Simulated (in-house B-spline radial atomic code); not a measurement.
Settings and results of a run for the seaborgium ion Sg⁺. Level of theory: scalar-relativistic (X2C) PBE0, spin-polarised, spherical fractional occupations, Fermi nucleus of rms radius 5.96664 fm; calculated with a radial B-spline atomic code at the basis-set limit.

Command:
```bash
python run_scf.py task.json out
```
Settings (nuclear radius in fm, mass in u):
```
Z                106
configuration    [Rn] 5f14 6d3 7s2
hamiltonian      x2c
method           pbe0
spin_polarised   True
nucleus          fermi
rms_radius       5.96664
atomic_mass      269.12849
speed_of_light   137.035999084
```

Output (hartree, bohr):
```
 radial grid: 80 intervals, B-splines of order 8, outer radius 60 bohr

 iter        energy (Eh)    residual
    1      -40526.495239    2.55e+00
    2      -40530.453012    3.26e-01
    3      -40531.393283    9.32e-02
    4      -40531.442479    4.09e-02
    5      -40531.444797    1.15e-02
    6      -40531.445502    5.04e-03
    7      -40531.446253    1.32e-03
    8      -40531.446306    5.26e-05
    9      -40531.446306    9.03e-06
   10      -40531.446306    9.85e-07

 total energy                    -40531.44631
 kinetic                           54734.7933
 electron-nucleus                -109400.6338
 Hartree                           14774.6149
 exact exchange                     -157.0069
 exchange-correlation               -483.2138

 orbital      occ     eigenvalue          <r>       <r^2>       <1/r>       r_max
 1s up      1.000     -6065.5686   0.00983939 0.000144974     198.879    0.004932
 1s down    1.000     -6065.5688   0.00983939 0.000144974     198.879    0.004932
 2s up      1.000     -1203.4808    0.0443743  0.00241395      48.987     0.03786
 2s down    1.000     -1203.4777    0.0443742  0.00241394     48.9871     0.03786
 2p up      3.000      -951.4683    0.0435367  0.00235065      30.267     0.03317
 2p down    3.000      -951.4654    0.0435366  0.00235065     30.2671     0.03317
 3s up      1.000      -318.4996     0.117477    0.015982     16.6815      0.1095
 3s down    1.000      -318.4990     0.117477    0.015982     16.6814      0.1095
 3p up      3.000      -250.2576     0.124536   0.0181426     11.8363      0.1151
 3p down    3.000      -250.2570     0.124536   0.0181425     11.8363      0.1151
 3d up      5.000      -198.3818     0.115819   0.0156782     10.3419     0.09558
 3d down    5.000      -198.3799      0.11582   0.0156783     10.3418     0.09558
 4s up      1.000       -88.6135     0.252785   0.0723537     6.91567      0.2431
 4s down    1.000       -88.6112     0.252787   0.0723543     6.91556      0.2431
 4p up      3.000       -66.2737     0.277195   0.0874543     5.28845      0.2652
 4p down    3.000       -66.2715     0.277195   0.0874535      5.2884      0.2652
 4d up      5.000       -46.7074     0.288451   0.0957112     4.62369      0.2696
 4d down    5.000       -46.7044     0.288454   0.0957124     4.62361      0.2696
 5s up      1.000       -21.9237     0.507655    0.288398     3.08701      0.4894
 5s down    1.000       -21.9175     0.507687     0.28844     3.08687      0.4894
 5p up      3.000       -14.5657     0.576576    0.373366      2.4384      0.5493
 5p down    3.000       -14.5603     0.576646    0.373448     2.43798      0.5493
 4f up      7.000       -28.5270     0.276364   0.0882946     4.24771      0.2285
 4f down    7.000       -28.5251     0.276357   0.0882895     4.24779      0.2285
 5d up      5.000        -7.6799     0.663344    0.499361     2.02436      0.6118
 5d down    5.000        -7.6745     0.663276    0.499144     2.02415      0.6119
 6s up      1.000        -3.8101      1.08943     1.32566     1.28584       1.004
 6s down    1.000        -3.7774      1.08319     1.30972     1.29486       1.002
 6p up      3.000        -1.9742      1.36312     2.08937    0.961009       1.214
 6p down    3.000        -1.9060      1.34983     2.04823    0.972578       1.206
 5f up      7.000        -1.5473     0.864322    0.886515     1.51734      0.7048
 5f down    7.000        -1.5342     0.857794    0.870397     1.52556      0.7042
 6d up      3.000        -0.4722      2.15081     5.38252    0.594283       1.714
 7s up      1.000        -0.5742      2.77194     8.61065    0.462093       2.447
 7s down    1.000        -0.5131      2.86357     9.21492    0.444261       2.491
```

Run time, properties included: 0.67 s on 1 thread of Arm Neoverse V2, on a shared host.

Caution: exact exchange at fractional occupations of open shells leaves self-interaction of up to several eV.

One-electron X2C: radii and densities carry no picture-change correction, so inner-shell <1/r> comes out high (for 1s by about 2 % at Z = 33, 5 % at 54, 10 % at 75, 30 % at 118) and <r> low.
